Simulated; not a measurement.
```yaml
crystal:
  periodic: [false, false, false]
  atoms:
    - {symbol: Al, position_ang: [0.151635, -0.756795, 1.071533]}
    - {symbol: H, position_ang: [0.256778, -0.182225, 2.478802]}
    - {symbol: H, position_ang: [0.090669, -2.367053, 0.733557]}
    - {symbol: C, position_ang: [-1.686169, 0.040695, 0.222674]}
    - {symbol: Al, position_ang: [-0.093199, 0.838292, -0.996813]}
    - {symbol: H, position_ang: [-0.133630, 2.340298, -0.735443]}
    - {symbol: H, position_ang: [-0.244593, 0.130446, -2.497906]}
    - {symbol: C, position_ang: [1.716923, -0.036416, -0.198321]}
    - {symbol: H, position_ang: [-2.289209, 0.191690, -0.735727]}
    - {symbol: H, position_ang: [-2.150365, -0.911209, 0.630277]}
    - {symbol: H, position_ang: [-1.993663, 0.925300, 0.846933]}
    - {symbol: H, position_ang: [2.252148, -0.188778, 0.689888]}
    - {symbol: H, position_ang: [2.092466, 0.918685, -0.610039]}
    - {symbol: H, position_ang: [2.039893, -0.854349, -0.862000]}
basis:
  gaussian: {orbitals: cc-pVDZ}
hamiltonian: {xc: {name: r2SCAN}, dispersion: d3bjatm}
scf: {omitted_lower_state_checks: [starts]}
```

```sh
$ dft run in.yaml --threads 4 --pin off --events-out ev --progress --plain --max-ram 3916MiB
```

It prints (some lines left out):

```
Functional definition: r2SCAN
1446 factors; their error is unknown
mean field evaluation 1: about -15417.9852 eV, gradient 6.2e1 eV
mean field evaluation 2: about -15411.8066 eV, gradient 7.4e1 eV
mean field evaluation 4: about -15427.3941 eV, gradient 1.8e0 eV
mean field evaluation 8: about -15427.4071 eV, gradient 4.9e-2 eV
mean field evaluation 16: about -15427.3516 eV, gradient 6.5e-5 eV
mean field -15427.35160063 eV, -566.9447142887 hartree, gradient 6.5e-5 eV, S^2 0.000000; 0 other end points of the search recorded, 0 dependent functions left out
reference -15427.35161701 eV, -566.9447148905 hartree; 24, 24 occupied and 90, 90 virtual orbitals, 1446 factors
Total energy: -15427.43915973 eV, -566.9479320263 hartree
Checks for a lower state left out: starts
```

Hardware: 4 threads of Intel Xeon on a shared host. Wall time 3.5 s.
